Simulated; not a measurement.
Isolated molecules relaxed with PBE0-D4/def2-TZVP; ΔE leaves out vibrations. CBS: MP2 limit from def2 TZ/QZ plus the TZ coupled-cluster correction, frozen cores. DFT in def2-TZVPP. B3LYP here is the variant with VWN-RPA as its local correlation; programs differ in this. Elements past krypton have def2 core potentials. For Te outer-core shells are correlated without core-valence functions, which leaves a few kJ/mol of doubt a bond. Each species was taken in one conformer, which may not be the lowest.

Reaction (cleavage of the Si–B bond): `C[SiH2]BO[SiH3]` + `OB(O)[TeH]` → `C[SiH2][Te]B(O)O` + `BO[SiH3]`

```json
{"level": "PBE-D4", "ΔE (kJ/mol)": "-87.6", "difference from CCSD(T)/CBS": "13.4"}
{"level": "r2SCAN-D4", "ΔE (kJ/mol)": "-93.8", "difference from CCSD(T)/CBS": "7.2"}
{"level": "PBE0-D4", "ΔE (kJ/mol)": "-93.8", "difference from CCSD(T)/CBS": "7.2"}
{"level": "B3LYP-D4", "ΔE (kJ/mol)": "-94.5", "difference from CCSD(T)/CBS": "6.5"}
{"level": "ωB97X-V", "ΔE (kJ/mol)": "-94.4", "difference from CCSD(T)/CBS": "6.6"}
{"level": "ωB97M-V", "ΔE (kJ/mol)": "-98.6", "difference from CCSD(T)/CBS": "2.4"}
{"level": "B2PLYP", "ΔE (kJ/mol)": "-96.4", "difference from CCSD(T)/CBS": "4.6"}
{"level": "PBE", "ΔE (kJ/mol)": "-83.9", "difference from CCSD(T)/CBS": "17.1"}
{"level": "r2SCAN", "ΔE (kJ/mol)": "-93.1", "difference from CCSD(T)/CBS": "7.9"}
{"level": "PBE0", "ΔE (kJ/mol)": "-90.6", "difference from CCSD(T)/CBS": "10.4"}
{"level": "B3LYP", "ΔE (kJ/mol)": "-88.2", "difference from CCSD(T)/CBS": "12.8"}
{"level": "HF/def2-TZVPP", "ΔE (kJ/mol)": "-100.7", "difference from CCSD(T)/CBS": "0.3"}
{"level": "MP2/def2-TZVPP", "ΔE (kJ/mol)": "-111.1", "difference from CCSD(T)/CBS": "-10.1"}
{"level": "SCS-MP2/def2-TZVPP", "ΔE (kJ/mol)": "-104.9", "difference from CCSD(T)/CBS": "-3.9"}
{"level": "CCSD/def2-TZVPP", "ΔE (kJ/mol)": "-94.4", "difference from CCSD(T)/CBS": "6.6"}
{"level": "CCSD(T)/def2-TZVPP", "ΔE (kJ/mol)": "-94.9", "difference from CCSD(T)/CBS": "6.1"}
{"level": "HF/def2-QZVPP", "ΔE (kJ/mol)": "-100.7", "difference from CCSD(T)/CBS": "0.3"}
{"level": "MP2/def2-QZVPP", "ΔE (kJ/mol)": "-114.6", "difference from CCSD(T)/CBS": "-13.6"}
{"level": "SCS-MP2/def2-QZVPP", "ΔE (kJ/mol)": "-108.2", "difference from CCSD(T)/CBS": "-7.2"}
{"level": "HF/CBS(def2)", "ΔE (kJ/mol)": "-100.7", "difference from CCSD(T)/CBS": "0.3"}
{"level": "MP2/CBS(def2)", "ΔE (kJ/mol)": "-117.2", "difference from CCSD(T)/CBS": "-16.2"}
{"level": "CCSD/CBS(def2)", "ΔE (kJ/mol)": "-100.5", "difference from CCSD(T)/CBS": "0.5"}
{"level": "CCSD(T)/CBS", "ΔE (kJ/mol)": "-101.0", "difference from CCSD(T)/CBS": "0"}
```

Largest T1 diagnostic among the species: 0.013.

The D4 term adds −6.3 kJ/mol with B3LYP and −3.3 kJ/mol with PBE0; it sums over pairs of atoms, weighted by their polarisabilities, and B3LYP, whose exchange is more repulsive, gets the larger term. From PBE to PBE0 (25 % exact exchange), in def2-TZVPP and without D4, ΔE moves by −6.7 kJ/mol.

CCSD(T)/CBS has its own doubt, a few kJ/mol and more with outer-core shells, so smaller differences from it don't rank the levels.

Wall times of runs on species here (7 to 14 atoms): PBE-D4/def2-TZVPP single point (4 runs), 0.95 to 2.5 s each on 2 to 4 threads, plus one NVIDIA H100 GPU for one of the runs; r2SCAN-D4/def2-TZVPP single point (4 runs), 1.8 to 4.3 s each on 2 to 4 threads, plus one NVIDIA H100 GPU for one of the runs; wB97X-V/def2-TZVPP single point (4 runs), 2.8 to 7.5 s each on 2 to 4 threads, plus one NVIDIA H100 GPU for one of the runs; B97M-V/def2-TZVPP single point (2 runs), 3.3 to 8.5 s each on 2 to 4 threads; PBE0-D4/def2-TZVP relaxation (4 runs), 10 to 52 s each on 2 to 4 threads, plus one NVIDIA H100 GPU for one of the runs; CCSD(T)/def2-TZVPP single point (4 runs), 8.5 s to 3.7 min each on 2 to 4 threads, plus one NVIDIA H100 GPU for one of the runs. They ran on various AMD EPYC and Arm Neoverse processors (where recorded). Some hosts and some GPUs were shared, so the times are rough. The program was a development build.
